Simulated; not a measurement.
Geometry (Å), basis STO-3G:
```xyz
22

C     -1.82901    -1.93640     0.48761
C     -1.03158    -0.75581     0.90830
C     -0.47041     0.20853    -0.08366
C      0.12089     1.43970     0.61794
C      0.63398     2.52473    -0.32381
C      0.52224    -0.47800    -1.05819
C      1.79356    -1.00310    -0.39755
H     -2.45505    -2.31231     1.29911
H     -1.19489    -2.77689     0.16547
H     -2.47714    -1.70041    -0.36271
H     -0.72939    -0.67419     1.94588
H     -1.30199     0.55852    -0.71575
H     -0.65470     1.86021     1.26406
H      0.92659     1.12128     1.28602
H      1.48975     2.18530    -0.90971
H     -0.14378     2.83666    -1.02560
H      0.94976     3.40776     0.23460
H      0.00063    -1.30472    -1.54700
H      0.78170     0.22398    -1.85447
H      2.39182    -0.19524     0.02752
H      1.55935    -1.69972     0.41018
H      2.41931    -1.52810    -1.12143
```

Output of a run of the program:

```
Functional definition: PBE0
integrals: 0.02 GiB planned
715 factors; integrals over basis functions are off by at most 3.7e-5 eV
0.11 GiB of the device are held for the grids
0.15 GiB of device memory are held for the factors and their scratch space
mean field: 0.22 GiB planned
mean field evaluation 1: about -7404.9052 eV, gradient 5.4e0 eV
mean field evaluation 2: about -7405.1520 eV, gradient 2.7e0 eV
mean field evaluation 4: about -7405.1990 eV, gradient 1.5e-1 eV
mean field evaluation 8: about -7405.1476 eV, gradient 4.9e-3 eV
mean field -7405.14757101 eV, -272.1341538452 hartree, gradient 3.9e-5 eV, S^2 0.754890; 0 other end points of the search recorded, 0 dependent functions left out
reference -7405.14759487 eV, -272.1341547223 hartree; 29, 28 occupied and 21, 22 virtual orbitals, 715 factors
Total energy: -7405.14759487 eV, -272.1341547223 hartree
```

Q: Write an input that produces this run.

A: This is not unique; one that fits is 
Input:
```yaml
crystal:
  periodic: [false, false, false]
  atoms:
    - {symbol: C, position_ang: [-1.82901142, -1.93640087, 0.48760890]}
    - {symbol: C, position_ang: [-1.03158050, -0.75581155, 0.90830003]}
    - {symbol: C, position_ang: [-0.47040929, 0.20852508, -0.08366232]}
    - {symbol: C, position_ang: [0.12089340, 1.43969889, 0.61794064]}
    - {symbol: C, position_ang: [0.63397571, 2.52473335, -0.32380675]}
    - {symbol: C, position_ang: [0.52224161, -0.47799807, -1.05819095]}
    - {symbol: C, position_ang: [1.79356432, -1.00310000, -0.39755094]}
    - {symbol: H, position_ang: [-2.45505333, -2.31230990, 1.29911334]}
    - {symbol: H, position_ang: [-1.19488659, -2.77689496, 0.16547249]}
    - {symbol: H, position_ang: [-2.47714352, -1.70041445, -0.36271410]}
    - {symbol: H, position_ang: [-0.72939417, -0.67418601, 1.94587543]}
    - {symbol: H, position_ang: [-1.30198572, 0.55851900, -0.71575215]}
    - {symbol: H, position_ang: [-0.65469700, 1.86020755, 1.26405514]}
    - {symbol: H, position_ang: [0.92658727, 1.12127945, 1.28601800]}
    - {symbol: H, position_ang: [1.48974690, 2.18529705, -0.90970563]}
    - {symbol: H, position_ang: [-0.14378497, 2.83665564, -1.02559966]}
    - {symbol: H, position_ang: [0.94976111, 3.40776463, 0.23459545]}
    - {symbol: H, position_ang: [0.00062937, -1.30471726, -1.54700008]}
    - {symbol: H, position_ang: [0.78169815, 0.22397992, -1.85446633]}
    - {symbol: H, position_ang: [2.39182344, -0.19524303, 0.02752492]}
    - {symbol: H, position_ang: [1.55934576, -1.69971913, 0.41017980]}
    - {symbol: H, position_ang: [2.41931012, -1.52809949, -1.12142835]}
basis:
  gaussian:
    orbitals: STO-3G
hamiltonian:
  xc: {name: PBE0}
magnetization: {spin_polarized: true, initial_magnetization: 1}
```
